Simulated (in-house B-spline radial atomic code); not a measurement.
# RPA and G0W0 on HSE06: U6+

Configuration [Xe] 4f14 5d10 6s2 6p6, mean-field start HSE06. Computed with a B-spline radial code for spherical atoms: all electrons, scalar-relativistic (spin-free one-electron X2C), finite nucleus, each spin shell either full or empty, empty states to l = 9 with an (l + 1/2)⁻⁴ tail; G0W0 by contour deformation at full frequency.

Without the two-electron picture change, the correlation of inner shells comes somewhat too large for so heavy an element.

Spin-orbit coupling, left out, splits p levels strongly here.

Command:
```bash
python run_gw.py task.json out
```
Settings (radii: box in bohr, nucleus in fm):
```
Z                        92
electrons                86
configuration            [Xe] 4f14 5d10 6s2 6p6
hamiltonian              x2c
method                   hse06
lmax                     9
rms_radius               5.8571
spin_polarised           False
box_radius               9.29
intervals                66
```

Cost of the run: 8.7 s on 1 thread of Arm Neoverse N1, with other jobs on the host.

Energies (hartree):

```
                                     term         value
                         mean-field total  -27980.82082
Hartree-Fock functional on these orbitals  -27973.91980
                      direct second order       -8.8005
                    second-order exchange        2.1695
                         SOSEX correction        2.0613
```

(1) What is the RPA correlation energy, and what remains with SOSEX?

Quasi-particle levels (eV):

```csv
level,occupied,mean field,Σx - vxc,Σc,QP weight,G0W0
6p,yes,-87.64,-4.63,?,?,?
5f,no,-69.20,10.29,-4.53,0.942,-63.44
```

G0W0 = mean field + (Σx - vxc) + Σc, with Σc (partial-wave tail included) taken at the quasi-particle energy. Only the outer levels were computed. Levels of low weight are left out.

(2) Where does G0W0 put 6p?

Results:

(1) RPA gives -7.8556 hartree (-2.49 eV per electron); RPA + SOSEX gives -5.7943, and the second-order doubles -6.631 hartree (no singles). SOSEX takes back 26 % of the RPA value.

(2) At -93.30 eV, with Σc = -1.03 eV and a quasi-particle weight of 0.940. The tabulated removal energy is 89 ± 2 eV (NIST, tabulated theory); the calculation leaves out spin-orbit coupling, Breit and QED terms, and what these don't explain is the method's own error.
